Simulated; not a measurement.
**Nudged elastic band run: BrCl₂H₃Si**

The input (input.yaml):

```yaml
crystal:
  periodic: [false, false, false]
  atoms:
    - { symbol: Si, position_ang: [-0.328098, -0.686928, 0.284673] }
    - { symbol: H, position_ang: [-0.474225, 0.704962, 0.84568] }
    - { symbol: Cl, position_ang: [-1.083271, -0.68998, -1.61434] }
    - { symbol: Cl, position_ang: [-1.424678, -1.936377, 1.480489] }
    - { symbol: H, position_ang: [1.099009, -1.131146, 0.272212] }
    - { symbol: H, position_ang: [0.564444, 1.809832, -0.15944] }
    - { symbol: Br, position_ang: [1.646819, 1.929735, -1.109273] }
basis:
  gaussian: { orbitals: def2-SVP }
hamiltonian:
  xc: lda
neb:
  order_check: false
  images: 5
  f_tol: 0.05
  max_iterations: 60
  final_atoms:
    - { symbol: Si, position_ang: [0.45203916, -0.90409871, -0.23359165] }
    - { symbol: H, position_ang: [-1.06095316, 1.69192209, 0.81283882] }
    - { symbol: Cl, position_ang: [-0.95273847, -0.56216401, -1.67348847] }
    - { symbol: Cl, position_ang: [-0.44684487, -0.86396365, 1.60487409] }
    - { symbol: H, position_ang: [1.07163816, -2.24486487, -0.44356616] }
    - { symbol: H, position_ang: [-1.07097029, 2.24221339, 0.25542754] }
    - { symbol: Br, position_ang: [2.00782948, 0.64105376, -0.32249318] }
  initial_path:
    images:
      - { positions_ang: [[-0.328098, -0.686928, 0.284673], [-0.474225, 0.704962, 0.84568], [-1.083271, -0.68998, -1.61434], [-1.424678, -1.936377, 1.480489], [1.099009, -1.131146, 0.272212], [0.564444, 1.809832, -0.15944], [1.646819, 1.929735, -1.109273]] }
      - { positions_ang: [[-0.22510248, -0.67372148, 0.18387663], [-0.58364311, 0.80991098, 0.68018159], [-1.09299299, -0.68694605, -1.64201585], [-1.2005977, -1.68148228, 1.58289441], [1.08988343, -1.28440886, 0.10567944], [0.33093573, 1.77703072, -0.04685926], [1.68151712, 1.73971497, -0.86375597]] }
      - { positions_ang: [[-0.12210696, -0.66051495, 0.08308027], [-0.69306122, 0.91485995, 0.51468318], [-1.10271497, -0.6839121, -1.66969171], [-0.97651739, -1.42658756, 1.68529983], [1.08075786, -1.43767172, -0.06085311], [0.09742745, 1.74422944, 0.06572149], [1.71621524, 1.54969493, -0.61823894]] }
      - { positions_ang: [[-0.01911145, -0.64730843, -0.0177161], [-0.80247933, 1.01980893, 0.34918477], [-1.11243696, -0.68087815, -1.69736756], [-0.75243709, -1.17169284, 1.78770524], [1.07163228, -1.59093458, -0.22738567], [-0.13608082, 1.71142817, 0.17830223], [1.75091336, 1.3596749, -0.37272191]] }
      - { positions_ang: [[0.13793875, -0.73290519, -0.08967462], [-0.88863727, 1.24384665, 0.50373612], [-1.05920413, -0.64130677, -1.68940786], [-0.65057302, -1.06911645, 1.72676152], [1.07163424, -1.80891134, -0.29944583], [-0.44771064, 1.88835657, 0.20401067], [1.83655207, 1.12013452, -0.355979]] }
      - { positions_ang: [[0.29498896, -0.81850195, -0.16163313], [-0.97479522, 1.46788437, 0.65828747], [-1.0059713, -0.60173539, -1.68144816], [-0.54870894, -0.96654005, 1.66581781], [1.0716362, -2.02688811, -0.371506], [-0.75934047, 2.06528498, 0.2297191], [1.92219077, 0.88059414, -0.33923609]] }
      - { positions_ang: [[0.45203916, -0.90409871, -0.23359165], [-1.06095316, 1.69192209, 0.81283882], [-0.95273847, -0.56216401, -1.67348847], [-0.44684487, -0.86396365, 1.60487409], [1.07163816, -2.24486487, -0.44356616], [-1.07097029, 2.24221339, 0.25542754], [2.00782948, 0.64105376, -0.32249318]] }
```

Launched with:

```bash
$ dft run input.yaml --threads 2 --pin off --max-ram 3072MiB --backend cpu --events-out ev --progress --plain --runs-dir out
```

Output, in part (warnings, iteration lines, the closing report on the highest movable image, with atoms numbered from 0):

```
NEB end point (image 0): max|allowed force component| = 7.119e-3 eV/Å (the criterion of neb.relax_end_points is 1.000e-2)
NEB end point (image 6): max|allowed force component| = 7.901e-3 eV/Å (the criterion of neb.relax_end_points is 1.000e-2)
NEB iter   1: max|band force component| = 2.811e0 eV/Å  barrier→ = 1.4421 eV  barrier← = 2.1057 eV  Δτ_max = 0.2000 Å  (172 SCF iters)
NEB iter   2: max|band force component| = 1.317e0 eV/Å  barrier→ = 1.0038 eV  barrier← = 1.6675 eV  Δτ_max = 0.1881 Å  (151 SCF iters)
NEB iter   3: max|band force component| = 9.096e-1 eV/Å  barrier→ = 0.7525 eV  barrier← = 1.4162 eV  CI = image 3  Δτ_max = 0.2000 Å  (141 SCF iters)
NEB iter   4: max|band force component| = 9.713e-1 eV/Å  barrier→ = 1.0264 eV  barrier← = 1.6901 eV  CI = image 3  Δτ_max = 0.0983 Å  (143 SCF iters)
NEB iter   5: max|band force component| = 3.231e-1 eV/Å  barrier→ = 1.0112 eV  barrier← = 1.6749 eV  CI = image 3  Δτ_max = 0.0679 Å  (131 SCF iters)
NEB iter   6: max|band force component| = 1.344e-1 eV/Å  barrier→ = 1.0121 eV  barrier← = 1.6758 eV  CI = image 3  Δτ_max = 0.0156 Å  (134 SCF iters)
NEB iter   7: max|band force component| = 1.092e-1 eV/Å  barrier→ = 1.0107 eV  barrier← = 1.6744 eV  CI = image 3  Δτ_max = 0.0345 Å  (134 SCF iters)
NEB iter   8: max|band force component| = 6.728e-2 eV/Å  barrier→ = 1.0092 eV  barrier← = 1.6729 eV  CI = image 3  Δτ_max = 0.0349 Å  (133 SCF iters)
NEB iter   9: max|band force component| = 5.587e-2 eV/Å  barrier→ = 1.0082 eV  barrier← = 1.6719 eV  CI = image 3  Δτ_max = 0.0739 Å  (135 SCF iters)
NEB iter  10: max|band force component| = 3.873e-2 eV/Å  barrier→ = 1.0070 eV  barrier← = 1.6707 eV  CI = image 3  Δτ_max = 0.0238 Å  (131 SCF iters)
NEB iter  11: max|band force component| = 6.653e-2 eV/Å  barrier→ = 1.0062 eV  barrier← = 1.6699 eV  CI = image 3  Δτ_max = 0.0708 Å  (28 SCF iters)
NEB iter  12: max|band force component| = 8.316e-2 eV/Å  barrier→ = 1.0058 eV  barrier← = 1.6695 eV  CI = image 3  Δτ_max = 0.0347 Å  (133 SCF iters)
NEB iter  13: max|band force component| = 3.827e-2 eV/Å  barrier→ = 1.0058 eV  barrier← = 1.6694 eV  CI = image 3  Δτ_max = 0.0274 Å  (231 SCF iters)
NEB iter  14: max|band force component| = 8.260e-2 eV/Å  barrier→ = 1.0053 eV  barrier← = 1.6690 eV  CI = image 3  Δτ_max = 0.0269 Å  (27 SCF iters)
NEB iter  15: max|band force component| = 4.127e-2 eV/Å  barrier→ = 1.0055 eV  barrier← = 1.6691 eV  CI = image 3  Δτ_max = 0.0000 Å  (259 SCF iters)
Total energy: -102790.25289712 eV, -3777.4721202332 hartree
Atom 0 at    -0.019092    -0.464236     0.007830 Å, force     0.005642    -0.027460    -0.001120 eV/Å
Atom 1 at    -0.643187     0.967280     0.653447 Å, force     0.002677    -0.008938     0.008778 eV/Å
Atom 2 at    -1.119864    -0.644949    -1.693295 Å, force     0.009460     0.019673    -0.008394 eV/Å
Atom 3 at    -1.115200    -1.297070     1.570438 Å, force    -0.001751     0.015108     0.011182 eV/Å
Atom 4 at     1.194793    -1.324185     0.071565 Å, force     0.001921     0.004721    -0.000426 eV/Å
Atom 5 at     0.102209     1.376178     0.185857 Å, force     0.005038    -0.000385    -0.018442 eV/Å
Atom 6 at     1.600341     1.387080    -0.795841 Å, force    -0.022986    -0.002719     0.008423 eV/Å
Dipole moment:    -0.085422     0.003296     0.130247 e Å
```

The forces met the threshold. The band force fell under the threshold earlier too, but the program's further tests of the path sent the band on. A vibrational analysis at the climbing image gives one clearly imaginary mode, 630i cm⁻¹: a first-order saddle point. The orbitals stay closed-shell, which can raise the energy where a bond breaks towards radicals; this wasn't checked here.

Final band (atoms are numbered from 1 in the order of the input):

```json
{"image": "0", "path coordinate (Å)": "0.00", "energy (eV)": "0.00", "Si1–H2 (Å)": "1.51", "H6–Br7 (Å)": "1.45", "Si1–Br7 (Å)": "3.56"}
{"image": "1", "path coordinate (Å)": "0.51", "energy (eV)": "0.06", "Si1–H2 (Å)": "1.51", "H6–Br7 (Å)": "1.46", "Si1–Br7 (Å)": "3.35"}
{"image": "2", "path coordinate (Å)": "1.02", "energy (eV)": "0.48", "Si1–H2 (Å)": "1.55", "H6–Br7 (Å)": "1.53", "Si1–Br7 (Å)": "2.94"}
{"image": "3", "path coordinate (Å)": "1.53", "energy (eV)": "1.01", "Si1–H2 (Å)": "1.69", "H6–Br7 (Å)": "1.79", "Si1–Br7 (Å)": "2.59"}
{"image": "4", "path coordinate (Å)": "2.40", "energy (eV)": "0.10", "Si1–H2 (Å)": "2.26", "H6–Br7 (Å)": "2.23", "Si1–Br7 (Å)": "2.28"}
{"image": "5", "path coordinate (Å)": "3.26", "energy (eV)": "-0.55", "Si1–H2 (Å)": "2.87", "H6–Br7 (Å)": "2.61", "Si1–Br7 (Å)": "2.21"}
{"image": "6", "path coordinate (Å)": "4.12", "energy (eV)": "-0.66", "Si1–H2 (Å)": "3.18", "H6–Br7 (Å)": "3.52", "Si1–Br7 (Å)": "2.19"}
```

Run time: 60 s on 2 threads of Intel(R) Xeon(R) Platinum 8488C (Sapphire Rapids), with other jobs on the host, peak memory 0.17 GiB.
